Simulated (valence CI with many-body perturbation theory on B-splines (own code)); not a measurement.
Rf99+: electric-dipole lines

Level of theory: valence CI with perturbative core correlation (CI+MBPT): three valence electrons over a frozen Dirac-Fock core [He], radial functions for each j: 11 s, 11 p, 10 d, 8 f, 5 g, 2 h, with the one-electron correlation potential Σ1 (screened to all orders), the two-electron term Σ2, the three-electron term Σ3, Breit, model QED; selected single and double excitations, second order for the rest, scaled by the run's own slope (own B-spline code, finite nucleus).

No measured spectrum was set against this ion. As an estimate, large intervals hold to a few tenths of a per cent, small ones and those within an open d or f shell to about a per cent.

Lines 1 to 50 of 582 in falling wavelength, among levels below 39083 eV, chosen from the strongest by gf and those to the six lowest levels. Wavelengths and rates use the calculated energies. Electric multipoles are in the length gauge, E1 and E2 with the static RPA response of the core. Weak lines are less certain than strong ones. Lines between different terms over intervals too small for the method are left out, as are lines whose strength nearly cancels. The highest levels of a list are the least certain.

Levels are named by their leading jj configuration (3d3/2^4 stands for four electrons in 3d with j = 3/2), which in mixed levels can hold well under half, so a name can repeat and another be missing. Letters in brackets count levels of one name in rising energy.

| λ vac (Å) | Upper | Lower | A (s⁻¹) | S (a.u.) with core polarisation | S without |
| --- | --- | --- | --- | --- | --- |
| 412.1 | (2s 2p1/2 5g9/2) J=9/2 [b] | (2s 2p1/2 5f7/2) J=7/2 [b] | 6.10e+08 | 2.11e-01 | 2.11e-01 |
| 411.8 | (2p1/2^2 5g9/2) J=9/2 | (2p1/2^2 5f7/2) J=7/2 | 6.43e+08 | 2.22e-01 | 2.22e-01 |
| 409.5 | (2s 2p1/2 5g9/2) J=9/2 [a] | (2s 2p1/2 5f7/2) J=7/2 [a] | 6.53e+08 | 2.21e-01 | 2.21e-01 |
| 407.1 | (2s^2 5g9/2) J=9/2 | (2s^2 5f7/2) J=7/2 | 6.66e+08 | 2.22e-01 | 2.22e-01 |
| 401.3 | (2s 2p1/2 5g9/2) J=11/2 | (2s 2p1/2 5f7/2) J=9/2 | 6.95e+08 | 2.66e-01 | 2.66e-01 |
| 241.6 | (2s 2p1/2 5g7/2) J=7/2 [b] | (2s 2p1/2 5f5/2) J=5/2 [b] | 2.81e+09 | 1.56e-01 | 1.56e-01 |
| 240.8 | (2p1/2^2 5g7/2) J=7/2 | (2p1/2^2 5f5/2) J=5/2 | 3.09e+09 | 1.70e-01 | 1.70e-01 |
| 240.4 | (2s 2p1/2 5g7/2) J=7/2 [a] | (2s 2p1/2 5f5/2) J=5/2 [a] | 3.10e+09 | 1.70e-01 | 1.70e-01 |
| 240.0 | (2s^2 5g7/2) J=7/2 | (2s^2 5f5/2) J=5/2 | 3.12e+09 | 1.70e-01 | 1.70e-01 |
| 237.6 | (2s 2p1/2 5g7/2) J=9/2 | (2s 2p1/2 5f5/2) J=7/2 | 3.21e+09 | 2.13e-01 | 2.13e-01 |
| 225.4 | (2p1/2^2 5f7/2) J=7/2 | (2p1/2^2 5d5/2) J=5/2 | 6.66e+09 | 3.01e-01 | 3.01e-01 |
| 219.8 | (2s 2p1/2 5f7/2) J=5/2 | (2s 2p1/2 5d5/2) J=3/2 | 6.40e+09 | 2.01e-01 | 2.01e-01 |
| 219.4 | (2s 2p1/2 5f7/2) J=7/2 [b] | (2s 2p1/2 5d5/2) J=5/2 [b] | 6.63e+09 | 2.77e-01 | 2.77e-01 |
| 218.0 | (2s 2p1/2 5f7/2) J=7/2 [a] | (2s 2p1/2 5d5/2) J=5/2 [a] | 7.35e+09 | 3.01e-01 | 3.01e-01 |
| 217.2 | (2s 2p1/2 5f7/2) J=9/2 | (2s 2p1/2 5d5/2) J=7/2 | 7.45e+09 | 3.77e-01 | 3.77e-01 |
| 211.1 | (2s^2 5f7/2) J=7/2 | (2s^2 5d5/2) J=5/2 | 8.10e+09 | 3.01e-01 | 3.01e-01 |
| 115.9 | (2p1/2^2 4f7/2) J=7/2 | (2p1/2^2 4d5/2) J=5/2 | 1.37e+10 | 8.43e-02 | 8.43e-02 |
| 114.5 | (2s 2p1/2 4f7/2) J=7/2 [b] | (2s 2p1/2 4d5/2) J=5/2 [b] | 1.30e+10 | 7.69e-02 | 7.69e-02 |
| 112.5 | (2s 2p1/2 4f7/2) J=7/2 [a] | (2s 2p1/2 4d5/2) J=5/2 [a] | 1.49e+10 | 8.37e-02 | 8.37e-02 |
| 110.5 | (2s 2p1/2 4f7/2) J=9/2 | (2s 2p1/2 4d5/2) J=7/2 | 1.58e+10 | 1.05e-01 | 1.05e-01 |
| 109.6 | (2s^2 4f7/2) J=7/2 | (2s^2 4d5/2) J=5/2 | 1.61e+10 | 8.39e-02 | 8.39e-02 |
| 106.2 | (2s 2p1/2 5f5/2) J=5/2 [b] | (2s 2p1/2 5d3/2) J=3/2 [b] | 4.90e+10 | 1.74e-01 | 1.74e-01 |
| 105.8 | (2p1/2^2 5f5/2) J=5/2 | (2p1/2^2 5d3/2) J=3/2 | 5.98e+10 | 2.10e-01 | 2.10e-01 |
| 104.9 | (2s 2p1/2 5f5/2) J=5/2 [a] | (2s 2p1/2 5d3/2) J=3/2 [a] | 6.08e+10 | 2.08e-01 | 2.08e-01 |
| 104.7 | (2s^2 5f5/2) J=5/2 | (2s^2 5d3/2) J=3/2 | 6.14e+10 | 2.09e-01 | 2.09e-01 |
| 104.4 | (2s 2p1/2 5f5/2) J=3/2 | (2s 2p1/2 5d3/2) J=1/2 | 4.09e+10 | 9.20e-02 | 9.20e-02 |
| 104.3 | (2s 2p1/2 5f5/2) J=7/2 | (2s 2p1/2 5d3/2) J=5/2 | 6.22e+10 | 2.79e-01 | 2.79e-01 |
| 99.84 | (2p1/2^2 5d5/2) J=5/2 | (2p1/2^2 5p3/2) J=3/2 | 9.19e+10 | 2.71e-01 | 2.71e-01 |
| 99.53 | (2s 2p1/2 5d5/2) J=7/2 | (2s 2p1/2 5p3/2) J=5/2 | 9.24e+10 | 3.60e-01 | 3.60e-01 |
| 99.04 | (2s 2p1/2 5d5/2) J=5/2 [a] | (2s 2p1/2 5p3/2) J=3/2 [a] | 9.37e+10 | 2.70e-01 | 2.70e-01 |
| 98.85 | (2s 2p1/2 5d5/2) J=5/2 [b] | (2s 2p1/2 5p3/2) J=3/2 [b] | 7.97e+10 | 2.28e-01 | 2.28e-01 |
| 98.50 | (2s^2 5d5/2) J=5/2 | (2s^2 5p3/2) J=3/2 | 9.47e+10 | 2.68e-01 | 2.68e-01 |
| 93.64 | (2s 2p1/2 5d5/2) J=3/2 | (2s 2p1/2 5p3/2) J=1/2 | 5.97e+10 | 9.67e-02 | 9.67e-02 |
| 55.70 | (2s 2p1/2 4f5/2) J=3/2 | (2s 2p1/2 4d3/2) J=1/2 | 8.51e+10 | 2.90e-02 | 2.90e-02 |
| 55.23 | (2s 2p1/2 4f5/2) J=5/2 [b] | (2s 2p1/2 4d3/2) J=3/2 [b] | 9.58e+10 | 4.78e-02 | 4.78e-02 |
| 55.00 | (2p1/2^2 4f5/2) J=5/2 | (2p1/2^2 4d3/2) J=3/2 | 1.19e+11 | 5.86e-02 | 5.86e-02 |
| 54.36 | (2s 2p1/2 4f5/2) J=5/2 [a] | (2s 2p1/2 4d3/2) J=3/2 [a] | 1.20e+11 | 5.72e-02 | 5.72e-02 |
| 54.21 | (2s^2 4f5/2) J=5/2 | (2s^2 4d3/2) J=3/2 | 1.23e+11 | 5.79e-02 | 5.79e-02 |
| 54.02 | (2s 2p1/2 4f5/2) J=7/2 | (2s 2p1/2 4d3/2) J=5/2 | 1.25e+11 | 7.80e-02 | 7.80e-02 |
| 51.26 | (2s 2p1/2 4d5/2) J=7/2 | (2s 2p1/2 4p3/2) J=5/2 | 2.47e+11 | 1.31e-01 | 1.31e-01 |
| 51.23 | (2p1/2^2 4d5/2) J=5/2 | (2p1/2^2 4p3/2) J=3/2 | 2.49e+11 | 9.91e-02 | 9.91e-02 |
| 50.65 | (2s 2p1/2 4d5/2) J=5/2 [a] | (2s 2p1/2 4p3/2) J=3/2 [a] | 2.54e+11 | 9.77e-02 | 9.77e-02 |
| 50.37 | (2s 2p1/2 4d5/2) J=5/2 [b] | (2s 2p1/2 4p3/2) J=3/2 [b] | 2.19e+11 | 8.29e-02 | 8.29e-02 |
| 50.20 | (2s^2 4d5/2) J=5/2 | (2s^2 4p3/2) J=3/2 | 2.56e+11 | 9.60e-02 | 9.60e-02 |
| 50.08 | (2s 2p1/2 4d5/2) J=3/2 | (2s 2p1/2 4p3/2) J=1/2 | 1.97e+11 | 4.87e-02 | 4.87e-02 |
| 32.39 | (2s 2p1/2 2p3/2) J=5/2 | (2s^2 2p3/2) J=3/2 | 1.45e+10 | 1.46e-03 | 1.46e-03 |
| 26.00 | (2s 2p1/2 5d3/2) J=1/2 | (2s 2p1/2 5p1/2) J=1/2 [b] | 2.81e+12 | 4.88e-02 | 4.88e-02 |
| 25.92 | (2s 2p1/2 5d3/2) J=3/2 [b] | (2s 2p1/2 5p1/2) J=1/2 [b] | 2.24e+12 | 7.69e-02 | 7.69e-02 |
| 25.78 | (2p1/2^2 5d3/2) J=3/2 | (2p1/2^2 5p1/2) J=1/2 | 3.80e+12 | 1.29e-01 | 1.29e-01 |
| 25.60 | (2s^2 5d3/2) J=3/2 | (2s^2 5p1/2) J=1/2 | 4.17e+12 | 1.38e-01 | 1.38e-01 |

Timing: the calculation behind this needed 70 s on one thread of Arm Neoverse V2. The host was shared, so the time is rough.
